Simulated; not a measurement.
Cost and result for the atomization energy of C₃H₉In, SMILES `C[CH](C)[InH2]` (13 atoms, 12 bonds).

```xyz
13

C    -1.008    0.165   -1.079
C    -0.238   -0.403    0.106
C    -0.412    0.473    1.341
In    1.878   -0.614   -0.377
H    -2.071    0.292   -0.831
H    -0.631    1.150   -1.372
H    -0.961   -0.480   -1.961
H    -0.616   -1.405    0.328
H    -0.004    1.477    1.187
H     0.073    0.052    2.227
H    -1.475    0.597    1.585
H     2.732   -2.117   -0.274
H     2.733    0.812   -0.880
```

Charge 0, multiplicity 1. Correlated methods include outer-core shells of In, which these sets cover unevenly. In: def2 effective core potential. All single points use the PBE0-D4/def2-TZVP geometry. Program: an electronic-structure code. Hardware: A = 2 threads of a server CPU on a shared host; B = 2 threads of an AMD EPYC 7R13 on a shared host and a share of an NVIDIA H100 80 GB. Times are those of one run each, without the atoms' runs, and a repeat can differ threefold. Electronic energies, without spin–orbit coupling; frozen cores. CCSD(T)/CBS adds CCSD(T) − MP2 in def2-TZVPP to the MP2 limit, and its time is that of the two runs behind it. T1 = 0.012. With those shells the extrapolation isn't a true limit. B3LYP takes the VWN-RPA correlation (the form of Gaussian; ORCA's B3LYP/G). HSE06 is the plane-wave form, built on full-range PBE exchange.

CCSD(T)/CBS is a level of theory with its own doubt, some kJ/mol a heavy atom from the limit and from the frozen cores, so smaller differences don't rank the functionals.

```
                                level  functions  wall time  atomization (kcal/mol)  difference from CCSD(T)/CBS  per bond
           LDA (SPW92)/def2-TZVPP [A]        269      3.4 s                  1194.2                        133.4      11.1
              BHLYP-D4/def2-TZVPP [A]        269      8.5 s                  1037.9                        -22.9      -1.9
              HSE06-D4/def2-TZVPP [A]        269        9 s                  1060.9                          0.1       0.0
          CAM-B3LYP-D4/def2-TZVPP [A]        269       10 s                  1062.8                          2.0       0.2
B3LYP-D4/def2-TZVPP (with forces) [A]        269       13 s                  1056.5                         -4.3      -0.4
              PBE-QIDH/def2-TZVPP [A]        269       14 s                  1055.2                         -5.6      -0.5
                B2PLYP/def2-TZVPP [A]        269       15 s                  1045.2                        -15.6      -1.3
                   MP2/def2-QZVPP [B]        523       15 s                  1052.2                         -8.6      -0.7
                 CCSD(T)/def2-SVP [A]        113       16 s                  1015.7                        -45.1      -3.8
                B97M-V/def2-TZVPP [A]        269       18 s                  1062.8                          2.0       0.2
 ωB97M-V/def2-TZVPP (with forces) [A]        269       24 s                  1061.6                          0.8       0.1
               CCSD(T)/def2-TZVPP [B]        269       34 s                  1039.6                        -21.2      -1.8
                    CCSD(T)/CBS(def2)          –       49 s                  1060.8                          0.0       0.0
```

From PBE to PBE0 (25 % exact exchange), in def2-TZVPP and without D4, the atomization energy moves by −7.1 kcal/mol: exact exchange takes away binding that semilocal exchange gives to molecules. Leaving LDA and LC-ωPBE aside and taking each functional with its dispersion term where it has one, the values, not all of them listed here, spread over 30.5 kcal/mol, from BHLYP-D4 to PBE-D4. LDA lies +131.6 kcal/mol from PBE without D4, its usual overbinding. At CCSD(T), def2-SVP lies −45.1 kcal/mol from the extrapolated value and def2-TZVPP −21.2 kcal/mol: correlation converges slowly with the basis, and small sets miss more of it in the bonded molecule than in its fragments.

Spin–orbit coupling would lower the free In atoms strongly, and the atomization energy with them, by more than many differences here.
